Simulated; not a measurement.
Molecule: 3,3-dichloroprop-2-enylsilane, C₃H₆Cl₂Si, net charge 0, singlet state. 
Coordinates optimised at B3LYP-D3(BJ)/def2-TZVP:
SMILES: [SiH3]CC=C(Cl)Cl
```xyz
12

Si     2.6699    -0.0707     0.7293
C      1.5428    -0.6103    -0.6976
C      0.3939     0.3238    -0.8611
C     -0.8158     0.1741    -0.3326
Cl    -2.0784     1.3425    -0.5455
Cl    -1.2689    -1.1973     0.6261
H      3.1673     1.3017     0.4749
H      1.9080    -0.0827     1.9971
H      3.8259    -0.9933     0.8334
H      2.1392    -0.6342    -1.6127
H      1.2022    -1.6270    -0.4965
H      0.5602     1.2312    -1.4291
```
Charge 0, spin multiplicity 1.

Dipole moments at this geometry, in debye (magnitudes).

| level | program | dipole (D) |
|---|---|---|
| SVWN5/def2-TZVPD | unnamed code | 1.76 |
| PBE/def2-TZVPD | unnamed code | 1.74 |
| BLYP/def2-TZVPD | unnamed code | 1.74 |
| revPBE/def2-TZVPD | unnamed code | 1.74 |
| B97M-V/def2-TZVPD | unnamed code | 1.76 |
| B3LYP/def2-TZVPD | unnamed code | 1.84 |
| PBE0/def2-TZVPD | unnamed code | 1.86 |
| BHLYP/def2-TZVPD | unnamed code | 1.97 |
| r2SCANh/def2-TZVPD | unnamed code | 1.86 |
| HSE06/def2-TZVPD | unnamed code | 1.85 |
| LC-wPBE/def2-TZVPD | unnamed code | [?] |
| wB97M-V/def2-TZVPD | unnamed code | 1.85 |
| wB97X-V/def2-TZVPD | unnamed code | 1.93 |
| CCSD(T)/aug-cc-pV(D+d)Z | unnamed code | [?] |

Question: Some entries are withheld; supply them.

Answer: 
- LC-wPBE/def2-TZVPD, dipole (D): 1.95
- CCSD(T)/aug-cc-pV(D+d)Z, dipole (D): 1.74
